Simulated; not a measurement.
Reactions of C$_{2}$H$_{5}$ClFNSi, SMILES `C=C[Si](N)(F)Cl`.

Program: an electronic-structure code. Geometries: PBE0-D4/def2-TZVP. ΔE: electronic, gas phase. CCSD(T)/CBS is the MP2 limit (def2-TZVPP, def2-QZVPP) plus CCSD(T) − MP2 in def2-TZVPP, frozen cores. This one scheme is used for every species, atoms too. For atomizations the MP2-based limit and the directly extrapolated one differ by several kJ/mol either way, and by 10 to 25 for some Ge, Se and Sn compounds, so smaller differences from it don't rank the levels. Functionals use def2-TZVPP. No spin–orbit coupling; open shells (•) take unrestricted orbitals. Spin–orbit coupling would lower the free atoms: a little for C, Cl, F, Si. Each species was taken in one conformer, which may not be the lowest.

```
                                                   reaction  r2SCAN-D4 (kcal/mol)  CCSD(T)/CBS(def2) (kcal/mol)
       `C=C[Si](N)(F)Cl` + CH₃OH → `C=C[Si](N)(Cl)OC` + H–F                  10.2                           8.4
 `C=C[Si](N)(F)Cl` + silanol → `C=C[Si](N)(F)O[SiH3]` + HCl                  -5.2                          -6.6
                   `C=C[Si](N)(F)Cl` → Cl• + `C=C[Si](N)F`•                 116.7                         120.7
`C=C[Si](N)(F)Cl` + silanol → `C=C[Si](N)(Cl)O[SiH3]` + H–F                   6.1                           3.9
           `C=C[Si](N)(F)Cl` + NH₃ → `C=C[Si](N)(N)F` + HCl                   9.3                           8.5
       `C=C[Si](N)(F)Cl` + H₂O → `N[Si](O)(F)Cl` + ethylene                 -25.6                         -24.6
                     `C=C[Si](N)(F)Cl` → `C=CF` + `N[Si]Cl`                  85.9                          86.3
      `C=C[Si](N)(F)Cl` → 2 C• + Cl• + F• + 5 H• + N• + Si•                1053.4                        1053.7
       `C=C[Si](N)(F)Cl` + H–F → `N[Si](F)(F)Cl` + ethylene                 -34.6                         -33.1
           `C=C[Si](N)(F)Cl` + H₂O → `C=C[Si](N)(O)F` + HCl                  -1.4                          -1.3
```

Largest T1 diagnostic: 0.023, for `C=C[Si](N)F`•.

Wall-clock times of runs on species here (2 to 15 atoms): PBE0-D4/def2-TZVPP single point (18 runs), 0.15 to 8.5 s each on 2 to 4 threads, plus one NVIDIA H100 GPU for 4 of the runs; PBE0-D4/def2-TZVP vibrational analysis (13 runs), 0.8 s to 3.8 min each on 2 to 4 threads. They ran on various AMD EPYC and Arm Neoverse processors (where recorded). Some hosts and some GPUs were shared, so the times are rough. The program was a development build.
